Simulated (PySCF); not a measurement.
## [Ra(N2)]2+ at several levels of theory

Computed with PySCF 2.14.0 (density fitting, no spin-orbit coupling) at the geometry relaxed with r2SCAN:

```xyz
3
[Ra(N2)]2+ (singlet)
Ra    0.0000    0.0000   -0.4999
N     0.0000    0.0000    2.5011
N     0.0000    0.0000    3.6047
```

```csv
level,basis,state,HOMO (eV),gap (eV),charge on Ra1 (e),dipole about the centre of mass (D),largest force component (eV/Å)
r2SCAN,"Ra CRENBL with ECP78, N def2-SVP",singlet,-19.37,8.50,1.91,1.55,0.00
BLYP,the same,singlet,-18.76,7.04,1.88,1.42,1.54
B3LYP,the same,singlet,-20.51,9.25,1.90,1.51,0.36
CAM-B3LYP,the same,singlet,-22.40,12.16,1.90,1.54,1.12
r2SCAN,"Ra CRENBL with ECP78, N def2-TZVP",singlet,-19.34,8.47,1.96,1.54,1.46
r2SCAN,"Ra cc-pVDZ-X2C, N x2c-SVPall",singlet,-19.34,8.47,1.89,1.61,0.08
```

Charges are Mulliken's, which hang on the basis. The relaxation used the grid (50, 194), these runs (75, 302) or, all-electron (x2c bases, spin-free X2C Hamiltonian), (99, 590).

(1) What does M06-L with Ra CRENBL with ECP78, N def2-SVP give here?

No frequency check is given that shows the relaxed geometry to be a minimum.

Answers

(1) state singlet, HOMO (eV) -19.29, gap (eV) 8.37, charge on Ra1 (e) 1.93, dipole about the centre of mass (D) 1.60, largest force component (eV/Å) 0.24. Time: 4 s on 2 threads of AMD EPYC 7571, with other jobs on the host, from an already converged density.
